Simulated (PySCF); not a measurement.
Si2GeBPH9F

Si2GeBPH9F is a small molecule, neutral, singlet. The structure, one conformer, was relaxed in the gas phase by PBE0-D3(BJ)/def2-SVP. No frequency run checks that it is a minimum.

SMILES: [F][GeH]([BH][SiH3])[PH][SiH3]

```
atom   x (Å)   y (Å)   z (Å)
 Ge1  -1.070   0.753  -0.993
  P2   0.849  -0.313  -1.772
 Si3   2.222   0.733  -0.306
  B4  -1.224   0.177   0.962
 Si5  -1.301  -1.783   1.419
  F6  -0.872   2.490  -1.170
  H7  -2.246   0.402  -1.923
  H8   1.065   0.594  -2.855
  H9   1.799   0.260   1.052
 H10   2.128   2.221  -0.346
 H11   3.631   0.305  -0.550
 H12  -1.158   1.005   1.838
 H13  -1.738  -2.643   0.276
 H14  -2.193  -2.046   2.592
 H15   0.097  -2.179   1.791
```

Shieldings: GIAO PBE0/pcSseg-1. Shifts are against computed references at the same level: H TMS (σ 31.27 ppm), Si TMS (σ 352.0 ppm). Core levels by delta-SCF with SCAN, pcX-2 on the ionised atom and pcseg-1 elsewhere, spin-free X2C (2p3/2 is the spin-free 2p value less a third of a first-order spin-orbit splitting); from the vacuum level, for chosen atoms.

Question: Give the shieldings and core levels atom by atom.

Answer: 
| atoms | bonded to | σ (ppm) | δ (ppm) | core level (eV) |
| --- | --- | --- | --- | --- |
| Ge1 | 1 B + 1 F + 1 P + 1 H | 1261.9 | - | - |
| P2 | 1 Ge + 1 Si + 1 H | 586.3 | - | 2p3/2 135.98 |
| Si3 | 1 P + 3 H | 427.2 | -75.2 | 2p3/2 106.85 |
| B4 | 1 Ge + 1 Si + 1 H | -50.0 | - | - |
| Si5 | 1 B + 3 H | 453.9 | -101.9 | 2p3/2 106.62 |
| F6 | 1 Ge | 398.1 | - | 1s 690.56 |
| H7 | 1 Ge | 24.76 | 6.51 | - |
| H8 | 1 P | 29.37 | 1.90 | - |
| H9 H10 H11 | 1 Si | 27.33 | 3.94 | - |
| H12 | 1 B | 17.66 | 13.61 | - |
| H13 H14 H15 | 1 Si | 27.35 | 3.92 | - |

Values are those of this one static structure, with the three H of a rotating XH3 group averaged; atoms that internal rotation interchanges would show their mean in an NMR spectrum.

Core levels of B4 are left out, their hole states being strongly spin-contaminated.

Question: By CAM-B3LYP/def2-SVPD (TDDFT singlets, Tamm-Dancoff triplets, ionisation by delta-SCF), where does absorption start, and what does vertical ionisation take?

Answer: The lowest singlet lies at 3.38 eV (f 0.008), the strongest of the first 6 at 6.17 eV (f 0.063), the lowest triplet at 2.73 eV; vertical ionisation takes 9.34 eV.

Shieldings and excitations lack spin-orbit coupling, which matters at and next to atoms heavier than Zn.

Timing: 3 timed runs behind this (inputs of 15 atoms) took 70 s to 7.7 min of wall time each, on one thread of Arm Neoverse N1. For example: PBE0/pcSseg-1 NMR shielding, 70 s; TDDFT CAM-B3LYP/def2-SVPD, 7.7 min. Each time covers all that its run computed. The hosts were shared, so the times are rough.
